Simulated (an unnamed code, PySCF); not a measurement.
This unnamed-code input computes a BLYP/def2-TZVPD energy:

Unnamed-code input:
```yaml
crystal:
  periodic: [false, false, false]
  atoms:
    - {symbol: C, position_ang: [-1.15705442, 0.06657306, -0.33124064]}
    - {symbol: F, position_ang: [-1.77104671, -0.89282461, -1.01327354]}
    - {symbol: F, position_ang: [-1.64448892, 0.17430921, 0.89059999]}
    - {symbol: C, position_ang: [0.31696653, 0.10632417, -0.49266213]}
    - {symbol: Cl, position_ang: [1.10543096, -1.31862199, 0.31483041]}
    - {symbol: Cl, position_ang: [0.96583694, 1.63616171, 0.13174369]}
    - {symbol: H, position_ang: [0.56879397, 0.03108005, -1.54428130]}
basis:
  gaussian:
    orbitals: def2-TZVPD
hamiltonian:
  xc: {name: BLYP}
magnetization: {spin_polarized: true, initial_magnetization: 1}
output: {forces: true}
```

Problem. Write an input for the same energy in PySCF and say what it gives.

Solution. 
```python
from pyscf import gto, scf, dft

mol = gto.M(
    atom='''
    C    -1.15705442    0.06657306   -0.33124064
    F    -1.77104671   -0.89282461   -1.01327354
    F    -1.64448892    0.17430921    0.89059999
    C     0.31696653    0.10632417   -0.49266213
    Cl    1.10543096   -1.31862199    0.31483041
    Cl    0.96583694    1.63616171    0.13174369
    H     0.56879397    0.03108005   -1.54428130
    ''',
    basis='def2-tzvpd',
    charge=0,
    spin=1,
    verbose=4,
)

mf = dft.UKS(mol, xc='blyp').density_fit(auxbasis='def2-universal-jkfit')
mf.grids.level = 3
mf.conv_tol = 1e-9
mf.max_cycle = 100
mf.max_memory = 1500
mf.kernel()
if not mf.converged:
    mf = mf.newton()
    mf.kernel(mf.make_rdm1())
for _ in range(2):
    mo, _, stable, _ = mf.stability(return_status=True)
    if stable:
        break
    mf.kernel(mf.make_rdm1(mo, mf.mo_occ))
mf.analyze()
```
It gives -1196.93324 Eh, and the unnamed code -1196.93313 Eh, a difference of 0.11 mEh, from the treatment of integrals and grids.

It need not be the lowest isomer of its formula.
